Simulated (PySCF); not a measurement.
C$_{2}$H$_{6}$ClSi, charge +1, singlet, at a GFN2-xTB geometry (a state made from the parent by changing its charge); PySCF with MP2/3-21G.

Input for PySCF:
```python
from pyscf import gto, scf, mp

mol = gto.M(
    atom='''
C    -1.44691649   -1.38485072    0.44240738
Si    0.04137962   -0.28869987    0.10930196
C     1.77817706   -0.92630856    0.43259904
Cl   -0.21902998    1.52814197   -0.57855555
H    -1.38433811   -1.87347015    1.41570989
H    -1.52919804   -2.18252101   -0.29754036
H    -2.38007361   -0.81884293    0.41370956
H     2.53630916   -0.27119096   -0.00102202
H     1.98501940   -0.99768171    1.50156720
H     1.92891287   -1.92595283    0.02275415
''',
    basis='3-21g',
    charge=1,
    verbose=4,
)

mf = scf.RHF(mol)
mf.kernel()

pt = mp.MP2(mf, frozen=12)
pt.kernel()
print('E(MP2) = %.10f' % pt.e_tot)
```

What the program printed (banner, timings and long lists left out):

```
PySCF version 2.14.0

[INPUT] verbose = 4
[INPUT] num. atoms = 10
[INPUT] num. electrons = 48
[INPUT] charge = 1
[INPUT] spin (= nelec alpha-beta = 2S) = 0
[INPUT] symmetry False subgroup None
[INPUT] Mole.unit = angstrom
[INPUT] Symbol           X                Y                Z      unit          X                Y                Z       unit  Magmom
[INPUT]  1 C     -1.446916490000  -1.384850720000   0.442407380000 AA   -2.734275891217  -2.616988584207   0.836028783686 Bohr   0.0
[INPUT]  2 Si     0.041379620000  -0.288699870000   0.109301960000 AA    0.078196148939  -0.545563686498   0.206550769278 Bohr   0.0
[INPUT]  3 C      1.778177060000  -0.926308560000   0.432599040000 AA    3.360267644384  -1.750469485240   0.817493707350 Bohr   0.0
[INPUT]  4 Cl    -0.219029980000   1.528141970000  -0.578555550000 AA   -0.413906675269   2.887769802753  -1.093311537347 Bohr   0.0
[INPUT]  5 H     -1.384338110000  -1.873470150000   1.415709890000 AA   -2.616019891698  -3.540345486048   2.675303963938 Bohr   0.0
[INPUT]  6 H     -1.529198040000  -2.182521010000  -0.297540360000 AA   -2.889765485822  -4.124366970009  -0.562269791404 Bohr   0.0
[INPUT]  7 H     -2.380073610000  -0.818842930000   0.413709560000 AA   -4.497687279205  -1.547388876736   0.781797763514 Bohr   0.0
[INPUT]  8 H      2.536309160000  -0.271190960000  -0.001022020000 AA    4.792929679626  -0.512476641858  -0.001931337894 Bohr   0.0
[INPUT]  9 H      1.985019400000  -0.997681710000   1.501567200000 AA    3.751143017948  -1.885345191388   2.837550765630 Bohr   0.0
[INPUT] 10 H      1.928912870000  -1.925952830000   0.022754150000 AA    3.645117042449  -3.639523377531   0.042999111697 Bohr   0.0

nuclear repulsion = 207.607437287662
number of shells = 36
number of NR pGTOs = 102
number of NR cGTOs = 56
basis = 3-21g
ecp = {}

******** <class 'pyscf.scf.hf.RHF'> ********
method = RHF
initial guess = minao
damping factor = 0
level_shift factor = 0
DIIS = <class 'pyscf.scf.diis.CDIIS'>
diis_start_cycle = 1
diis_space = 8
diis_damp = 0
SCF conv_tol = 1e-09
SCF conv_tol_grad = None
SCF max_cycles = 50
direct_scf = True
direct_scf_tol = 1e-13
Set gradient conv threshold to 3.16228e-05
Initial guess from minao.
init E= -823.42385118297
  HOMO = -0.335442312078093  LUMO = -0.0220307890847247  gap/eV = 8.52836
cycle= 1 E= -823.199507132035  delta_E= 0.224  |g|= 0.401  |ddm|= 2.59
  HOMO = -0.672108965312542  LUMO = -0.248857393571968  gap/eV = 11.51726
cycle= 2 E= -823.263235543285  delta_E= -0.0637  |g|= 0.134  |ddm|= 0.861
  HOMO = -0.657274263144013  LUMO = -0.189557948841127  gap/eV = 12.72721
cycle= 3 E= -823.268815981629  delta_E= -0.00558  |g|= 0.0358  |ddm|= 0.21
  HOMO = -0.653067832607305  LUMO = -0.185319431516218  gap/eV = 12.72808
cycle= 4 E= -823.26935239817  delta_E= -0.000536  |g|= 0.00742  |ddm|= 0.0584
  HOMO = -0.65489347095327  LUMO = -0.186807940098083  gap/eV = 12.73726
cycle= 5 E= -823.269385193388  delta_E= -3.28e-05  |g|= 0.00169  |ddm|= 0.0167
  HOMO = -0.654833882044361  LUMO = -0.186627689271695  gap/eV = 12.74054
cycle= 6 E= -823.269387698163  delta_E= -2.5e-06  |g|= 0.000385  |ddm|= 0.00522
  HOMO = -0.654745203090231  LUMO = -0.186587680629803  gap/eV = 12.73922
cycle= 7 E= -823.269387808604  delta_E= -1.1e-07  |g|= 0.000138  |ddm|= 0.00087
  HOMO = -0.654746959174223  LUMO = -0.186574447948797  gap/eV = 12.73962
cycle= 8 E= -823.269387824412  delta_E= -1.58e-08  |g|= 2.85e-05  |ddm|= 0.000355
  HOMO = -0.654745221423165  LUMO = -0.186577064334091  gap/eV = 12.73950
cycle= 9 E= -823.269387825356  delta_E= -9.44e-10  |g|= 6.79e-06  |ddm|= 9.23e-05
  HOMO = -0.654745259997675  LUMO = -0.186577057582251  gap/eV = 12.73951
Extra cycle  E= -823.269387825397  delta_E= -4.09e-11  |g|= 3.15e-06  |ddm|= 1.52e-05
converged SCF energy = -823.269387825397

******** <class 'pyscf.mp.mp2.RMP2'> ********
nocc = 12, nmo = 44
frozen orbitals 12
E(RMP2) = -823.541078072361  E_corr = -0.27169024696417
E(SCS-RMP2) = -823.546354779694  E_corr = -0.276966954297415
E_corr(same-spin) = -0.0566092408379872
E_corr(oppo-spin) = -0.215081006126183
E(MP2) = -823.5410780724
```
